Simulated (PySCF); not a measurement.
## Correlation energy of Tc⁻ (technetium, charge -1)

[Kr] 4d6 5s2, high-spin 5D determinant. All numbers are calculated (PySCF 2.14, the spin-free X2C one-electron Hamiltonian (Gaussian nucleus), in x2c-TZVPPall with one added diffuse shell each of s, p, d, f type (9s7p7d3f1g, 95 functions)). Frozen: [Ar] 3d10; 16 electrons correlated.

```
  level  correlation energy (mhartree)
   CCSD                        -463.68
    (T)                         -20.08
CCSD(T)                        -483.76
```

Diagnostics: T1 = 0.066, D1 = 0.3612, largest double amplitude 0.096.

T1 exceeds 0.03, a sign that the reference determinant is poor.

Cost of the coupled-cluster step: about 40 core-seconds, for 16 correlated electrons.

Iterations:

```
CC2 = 0
CCSD nocc = (np.int64(10), np.int64(6)), nmo = (81, 81)
frozen orbitals [[0, 1, 2, 3, 4, 5, 6, 7, 8, 9, 10, 11, 12, 13], [0, 1, 2, 3, 4, 5, 6, 7, 8, 9, 10, 11, 12, 13]]
max_cycle = 100
direct = 0
conv_tol = 1e-08
conv_tol_normt = 1e-06
diis_space = 8
diis_start_cycle = 0
Init t2, MP2 energy = -0.457351896301024
Init E_corr(UCCSD) = -0.457351896301818
cycle = 1  E_corr(UCCSD) = -0.444301700127771  dE = 0.0130501962  norm(t1,t2) = 0.158972
cycle = 2  E_corr(UCCSD) = -0.457446073751165  dE = -0.0131443736  norm(t1,t2) = 0.0692978
cycle = 3  E_corr(UCCSD) = -0.458432858048012  dE = -0.000986784297  norm(t1,t2) = 0.0587764
cycle = 4  E_corr(UCCSD) = -0.463989859463187  dE = -0.00555700142  norm(t1,t2) = 0.0357394
cycle = 5  E_corr(UCCSD) = -0.463680324543696  dE = 0.000309534919  norm(t1,t2) = 0.00958264
cycle = 6  E_corr(UCCSD) = -0.463542053263785  dE = 0.00013827128  norm(t1,t2) = 0.00514058
cycle = 7  E_corr(UCCSD) = -0.46367922710164  dE = -0.000137173838  norm(t1,t2) = 0.00197941
cycle = 8  E_corr(UCCSD) = -0.463709555381978  dE = -3.03282803e-05  norm(t1,t2) = 0.00116302
cycle = 9  E_corr(UCCSD) = -0.463677623164205  dE = 3.19322178e-05  norm(t1,t2) = 0.000691454
cycle = 10  E_corr(UCCSD) = -0.463685778207173  dE = -8.15504297e-06  norm(t1,t2) = 0.000319283
cycle = 11  E_corr(UCCSD) = -0.463680456920878  dE = 5.32128629e-06  norm(t1,t2) = 0.000150439
cycle = 12  E_corr(UCCSD) = -0.463682658358265  dE = -2.20143739e-06  norm(t1,t2) = 7.26095e-05
cycle = 13  E_corr(UCCSD) = -0.46368347965663  dE = -8.21298366e-07  norm(t1,t2) = 3.76811e-05
cycle = 14  E_corr(UCCSD) = -0.463683129846555  dE = 3.49810076e-07  norm(t1,t2) = 2.04942e-05
cycle = 15  E_corr(UCCSD) = -0.463683021262842  dE = 1.08583713e-07  norm(t1,t2) = 9.99184e-06
cycle = 16  E_corr(UCCSD) = -0.463682811734572  dE = 2.0952827e-07  norm(t1,t2) = 5.30293e-06
cycle = 17  E_corr(UCCSD) = -0.463682816056156  dE = -4.32158426e-09  norm(t1,t2) = 2.94643e-06
cycle = 18  E_corr(UCCSD) = -0.463682863941057  dE = -4.78849005e-08  norm(t1,t2) = 1.20017e-06
cycle = 19  E_corr(UCCSD) = -0.463682897170232  dE = -3.32291747e-08  norm(t1,t2) = 5.73125e-07
cycle = 20  E_corr(UCCSD) = -0.463682900395724  dE = -3.22549226e-09  norm(t1,t2) = 2.80512e-07
UCCSD converged
E(UCCSD) = -4283.475413838565  E_corr = -0.463682900395724
UCCSD(T) correction = -0.0200806387289439
```

This basis was not built for core-valence correlation, so the inner-shell part is incomplete.
